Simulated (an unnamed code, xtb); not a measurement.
# Isomers of C4H6BrFO in order of energy

10 gas-phase structures of C4H6BrFO, from a drawn sample of its isomers (lower ones may exist). Each was relaxed with GFN2-xTB; where two conformers were screened, the lower at r2SCAN-D4/def2-SVP is listed:

A. `C[C@@H]1OC[C@]1(F)Br`, a singlet
B. `F[C@]1(Br)CCOC1`, a singlet
C. `C[C@@]1(F)O[C@@H]1CBr`, a singlet
D. `CO/C(Br)=C/CF`, a singlet
E. `FCC1(Br)COC1`, a singlet
F. `CO/C(Br)=C(/C)F`, a singlet
G. `CO/C(F)=C\CBr`, a singlet
H. `FC1(CBr)COC1`, a singlet
I. `C=C(Br)O[C@H](C)F`, a singlet
J. `CC(C)(F)C(=O)Br`, a singlet

Estimate their order in r2SCAN-D4/def2-SVP energy at these geometries, lowest first.

Calculated order at r2SCAN-D4/def2-SVP: J (0.0), B (18.8), C (25.5), I (25.7), G (28.8), A (33.6), F (35.7), H (37.4), D (39.3), E (40.2) kcal/mol. Less than 1 kcal/mol parts C and I; D and E, so the order within those pairs means little.

Energies above the lowest of each column, in kcal/mol; the last columns are at B3LYP/def2-SVP geometries and were run for some of them only (a dash: not run or not comparable):

```
structure  GFN2-xTB  HF/STO-3G  r2SCAN-D4/def2-SVP  B3LYP/def2-SVP  CCSD(T)/def2-SVP + ΔMP2/def2-TZVPP
        J       3.0       18.0                 0.0             0.0                                 0.0
        B       0.0        0.0                18.8            17.9                                14.4
        C      10.9       29.1                25.5            24.5                                23.0
        I      13.6       37.5                25.7               –                                   –
        G      15.4       38.3                28.8               –                                   –
        A      15.6       18.5                33.6               –                                   –
        F      18.1       40.2                35.7               –                                   –
        H      18.6       23.2                37.4               –                                   –
        D      19.4       46.1                39.3               –                                   –
        E      19.3       28.1                40.2               –                                   –
```

CCSD(T)/def2-SVP + ΔMP2/def2-TZVPP puts J lowest of those it was run on; GFN2-xTB picks B, HF/STO-3G picks B. Flexible structures stand in one conformer each, not always the lowest. J keeps a small imaginary mode. Frequencies (GFN2-xTB) were run for B, C, J alone. The ΔMP2 step shifts differences by up to 4.0 kcal/mol, which makes them less sure. ΔMP2 is the change of the MP2 energy from the smaller to the larger basis.

Over these structures GFN2-xTB departs from r2SCAN-D4/def2-SVP by 4.7 kcal/mol on average once a common shift is removed. The r2SCAN-D4/def2-SVP energy: about 0.68 s on a shared host (unnamed code, xtb 6.7.1).
